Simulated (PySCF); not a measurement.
C3H13GeNSi.
Z-matrix (Å and degrees, GFN2-xTB geometry), rows numbered from 1:
```
C 
C   1  1.5220
C   2  1.5275  1  112.01
N   3  1.4496  2  113.30  1   178.80
Si  4  1.7314  3  118.56  2    79.46
Ge  4  1.8280  3  116.47  2   -76.16
H   1  1.0876  2  110.71  3  -179.43
H   1  1.0878  2  110.42  3    60.50
H   1  1.0880  2  110.46  3   -59.27
H   2  1.0958  1  109.86  3   120.36
H   2  1.0923  1  110.10  3  -121.05
H   3  1.0977  2  108.76  1    58.12
H   3  1.0943  2  109.36  1   -59.46
H   5  1.4617  4  105.78  3   162.02
H   5  1.4728  4  113.98  3   -77.91
H   5  1.4638  4  105.39  3    42.16
H   6  1.4931  4  107.55  3  -156.42
H   6  1.5080  4  113.93  3    83.27
H   6  1.5004  4  106.08  3   -36.37
```

The closed-shell SCF was solved with PySCF and density fitting under several settings on one GFN2-xTB geometry (grid level 2 and gas phase unless stated).

```csv
settings,basis functions,SCF cycles,E (Eh),HOMO (eV),LUMO (eV),dipole (D)
"PBE0/pcSseg-1, grid level 4, start guess sap",198,19,-2542.5389,-6.69,0.39,0.82
"HSE06/cc-pVDZ, fitting basis def2-qzvpp-jkfit, level shift 0.2 Eh",166,10,-2542.7780,-6.13,0.20,0.79
"PBE0/3-21G, energy threshold 1e-08 Eh",97,8,-2530.2434,-6.19,0.92,0.81
```

Estimate the row for these settings: X3LYP/pcseg-1, level shift 0.3 Eh.

| settings | basis functions | SCF cycles | E (Eh) | HOMO (eV) | LUMO (eV) | dipole (D) |
| --- | --- | --- | --- | --- | --- | --- |
| X3LYP/pcseg-1, level shift 0.3 Eh | 166 | 13 | -2542.9450 | -6.46 | 0.26 | 0.75 |

Over all rows, what range does the HOMO–LUMO gap span?

From 6.33 eV (HSE06/cc-pVDZ, fitting basis def2-qzvpp-jkfit, level shift 0.2 Eh) to 7.11 eV (PBE0/3-21G, energy threshold 1e-08 Eh). The functional of the narrowest has 25 % exact exchange at short range alone, that of the widest 25 % exact exchange.

And the dipole moment?

From 0.75 D (X3LYP/pcseg-1, level shift 0.3 Eh) to 0.82 D (PBE0/pcSseg-1, grid level 4, start guess sap); the largest is 1.09 times the smallest, and the median is 0.80 D.

Compare two rows with the functional PBE0: PBE0/3-21G, energy threshold 1e-08 Eh and PBE0/pcSseg-1, grid level 4, start guess sap. Which energy is lower, and by how much?

PBE0/pcSseg-1, grid level 4, start guess sap (198 functions) lies 12.2955 Eh or 7716 kcal/mol below PBE0/3-21G, energy threshold 1e-08 Eh (97 functions).

One conformer stands for the species.

Wall times with 19 atoms in the input: PBE0/3-21G NMR shielding, 5.7 s; X3LYP/pcseg-1 indirect spin-spin coupling, 27 s; HSE06/cc-pVDZ NMR shielding, 29 s; PBE0/pcSseg-1 NMR shielding, 50 s. They ran on one thread of AMD EPYC 9R45. The times give a sense of scale, and aren't a controlled comparison. The hosts were shared with other jobs, which can slow a run.
